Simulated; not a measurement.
Species: Zn IX. Configuration: [Ar] 3d4. Method: Dirac Kohn-Sham, exchange-only LDA, spin-unpolarised, spherical densities, point nucleus; open shells fill j = l - 1/2 first; computed with a radial shooting solver on a logarithmic mesh with Libxc functionals.

Normalised radial functions P(r) = r R(r) (large component), r in bohr:

| r | 3s1/2 | 3d5/2 |
|---|---|---|
| 0.001676 | 0.0714 | 0.0000 |
| 0.001905 | 0.0803 | 0.0000 |
| 0.002148 | 0.0896 | 0.0000 |
| 0.002442 | 0.1006 | 0.0000 |
| 0.002775 | 0.1128 | 0.0000 |
| 0.003154 | 0.1263 | 0.0000 |
| 0.003556 | 0.1402 | 0.0000 |
| 0.004042 | 0.1564 | 0.0000 |
| 0.004593 | 0.1742 | 0.0000 |
| 0.005221 | 0.1935 | 0.0001 |
| 0.005886 | 0.2130 | 0.0001 |
| 0.00669 | 0.2352 | 0.0001 |
| 0.007604 | 0.2587 | 0.0002 |
| 0.008573 | 0.2818 | 0.0002 |
| 0.009744 | 0.3072 | 0.0003 |
| 0.01107 | 0.3330 | 0.0005 |
| 0.01259 | 0.3585 | 0.0007 |
| 0.01419 | 0.3814 | 0.0010 |
| 0.01613 | 0.4038 | 0.0014 |
| 0.01833 | 0.4228 | 0.0021 |
| 0.02083 | 0.4368 | 0.0029 |
| 0.02349 | 0.4437 | 0.0041 |
| 0.0267 | 0.4423 | 0.0058 |
| 0.03035 | 0.4296 | 0.0083 |
| 0.03449 | 0.4032 | 0.0117 |
| 0.03889 | 0.3638 | 0.0161 |
| 0.0442 | 0.3041 | 0.0225 |
| 0.05023 | 0.2246 | 0.0312 |
| 0.05664 | 0.1317 | 0.0422 |
| 0.06437 | 0.0137 | 0.0577 |
| 0.07316 | -0.1207 | 0.0784 |
| 0.08315 | -0.2662 | 0.1055 |
| 0.09375 | -0.4053 | 0.1380 |
| 0.1066 | -0.5458 | 0.1819 |
| 0.1211 | -0.6644 | 0.2368 |
| 0.1376 | -0.7451 | 0.3041 |
| 0.1552 | -0.7719 | 0.3793 |
| 0.1764 | -0.7346 | 0.4726 |
| 0.2005 | -0.6195 | 0.5786 |
| 0.226 | -0.4384 | 0.6872 |
| 0.2569 | -0.1739 | 0.8090 |
| 0.292 | 0.1462 | 0.9307 |
| 0.3318 | 0.4928 | 1.0445 |
| 0.3741 | 0.8087 | 1.1357 |
| 0.4252 | 1.0981 | 1.2070 |
| 0.4833 | 1.3034 | 1.2431 |
| 0.5493 | 1.4007 | 1.2375 |
| 0.6193 | 1.3872 | 1.1921 |
| 0.7039 | 1.2723 | 1.1026 |
| 0.8 | 1.0802 | 0.9772 |
| 0.9093 | 0.8474 | 0.8261 |
| 1.025 | 0.6258 | 0.6727 |
| 1.165 | 0.4151 | 0.5100 |
| 1.324 | 0.2495 | 0.3614 |
| 1.493 | 0.1402 | 0.2439 |
| 1.697 | 0.0673 | 0.1472 |
| 1.929 | 0.0282 | 0.0804 |
| 2.192 | 0.0102 | 0.0392 |
| 2.472 | 0.0033 | 0.0178 |
| 2.809 | 0.0008 | 0.0066 |
| 3.193 | 0.0002 | 0.0021 |
| 3.629 | 0.0000 | 0.0005 |
| 4.091 | 0.0000 | 0.0001 |
| 4.65 | 0.0000 | 0.0000 |

3s1/2: eigenvalue -306.68 eV, 2 radial nodes at r = 0.0653, 0.276 bohr, <r> = 0.643 bohr, 90 % of the charge inside 0.951 bohr. 3d5/2 (empty): eigenvalue -183.82 eV, 0 radial nodes, <r> = 0.650 bohr, 90 % of the charge inside 1.04 bohr.

Run time: the run behind this took 0.13 s (wall time) on one thread (processor not recorded).
